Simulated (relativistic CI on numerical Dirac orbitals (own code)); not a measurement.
**Radial parameters of Ac82+**

Computed by Dirac-Coulomb-Breit CI, orbitals from a KLI potential per configuration, a model potential for QED, unscaled Slater integrals (own radial code, finite nucleus).

Slater integrals F^k, G^k are unscaled and averaged over j, outside the closed core 1s2; ζ comes from projecting the Hamiltonian with its Breit term on Σ l·s of the shell.

- 2s²2p³: F^2(2p,2p) = 1.7423e+06, ζ(2p) = 1.8309e+07 cm⁻¹; <r>(2p) = 0.05298, <r^2>(2p) = 0.003457 (bohr units).
- 2s2p⁴: F^2(2p,2p) = 1.7412e+06, G^1(2s,2p) = 1.9244e+06, ζ(2p) = 1.8287e+07 cm⁻¹; <r>(2s) = 0.05793, <r^2>(2s) = 0.004031, <r>(2p) = 0.05301, <r^2>(2p) = 0.003461 (bohr units).
- 2p⁵: ζ(2p) = 1.8264e+07 cm⁻¹; <r>(2p) = 0.05306, <r^2>(2p) = 0.003468 (bohr units).

Averages of the first 10 configurations, taken without configuration mixing, which lowers the lowest level and can move excited configurations by several eV; other configurations of the list can lie among them:

```tsv
Configuration	Parity	States	Average energy above the lowest level (eV)
2s²2p³	odd	20	3391.1
2s2p⁴	even	30	6159.7
2p⁵	odd	6	9008.3
2s²2p²3s	even	30	17218.3
2p⁴3s	even	30	22755.3
2s²2p²3p	odd	90	18032.2
2p⁴3p	odd	90	23551.9
2s²2p²3d	even	150	18629.9
2p⁴3d	even	150	24150.4
2s2p³3s	odd	80	19946.7
```

Timing: the calculation behind this needed 1 s on one thread (processor not recorded).
